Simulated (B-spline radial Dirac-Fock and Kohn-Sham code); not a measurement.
# Compton profile of Fr⁺

System: Fr⁺, configuration [Xe] 4f14 5d10 6s2 6p6.

These are calculated numbers from a radial atomic solver; the model is the impulse approximation on configuration-average Dirac-Fock orbitals. pz is in atomic units of momentum; subshell profiles are per electron, for a selection of subshells; open shells are spread over both j values by their weights.

```
 pz   J total   J 4s1/2   J 5d3/2   J 6p1/2   J 6p3/2
  0     11.07     0.127     0.172     0.493     0.561
0.1     11.03     0.127     0.172     0.492     0.561
0.2     10.91     0.127     0.172     0.490     0.557
0.3     10.68     0.126     0.172     0.483     0.543
0.4     10.33     0.125     0.172     0.466     0.514
0.5     9.878     0.124     0.172     0.437     0.467
0.6     9.347     0.123     0.171     0.396     0.406
0.8     8.231     0.120     0.171     0.293     0.269
  1     7.283     0.116     0.169     0.189     0.152
1.2     6.601     0.112     0.166     0.109    0.0768
1.4     6.130     0.107     0.160    0.0593    0.0389
1.6     5.775     0.102     0.152    0.0334    0.0240
1.8     5.461    0.0959     0.141    0.0225    0.0199
  2     5.151    0.0899     0.129    0.0193    0.0194
2.5     4.372    0.0743    0.0935    0.0185    0.0172
  3     3.691    0.0592    0.0604    0.0145    0.0111
  4     2.846    0.0348    0.0196   0.00475   0.00284
  5     2.406    0.0204   0.00704   0.00175   0.00155
  7     1.725    0.0131   0.00520   0.00139   0.00110
 10    0.9984    0.0111   0.00232  0.000326  0.000200
 15    0.4923   0.00258  0.000366  0.000142  0.000125
 20    0.2797   0.00127  0.000325  6.75e-05  4.01e-05
 30    0.1109  0.000683  0.000124  9.11e-06  9.62e-06
 40   0.05268  0.000141  3.14e-05  8.09e-06  7.64e-06
 60   0.01713  3.94e-05  2.43e-06  3.21e-06  1.93e-06
100  0.003885  1.97e-05    < 1e-6    < 1e-6    < 1e-6
```

J(0) = 11.07. The 6p3/2 subshell gives the largest part, 20 %.

Mean momentum ⟨p⟩ by subshell (a.u.): 1s1/2 100, 2s1/2 35.7, 2p1/2 46.6, 2p3/2 38.7, 3s1/2 17.9, 3p1/2 21.3, 3p3/2 18.9, 3d3/2 22.7, 3d5/2 22.0, 4s1/2 9.44, 4p1/2 10.6, 4p3/2 9.64, 4d3/2 10.8, 4d5/2 10.5, 4f5/2 11.3, 4f7/2 11.1, 5s1/2 4.46, 5p1/2 4.77, 5p3/2 4.31, 5d3/2 4.23, 5d5/2 4.08, 6s1/2 1.69, 6p1/2 1.68, 6p3/2 1.46.
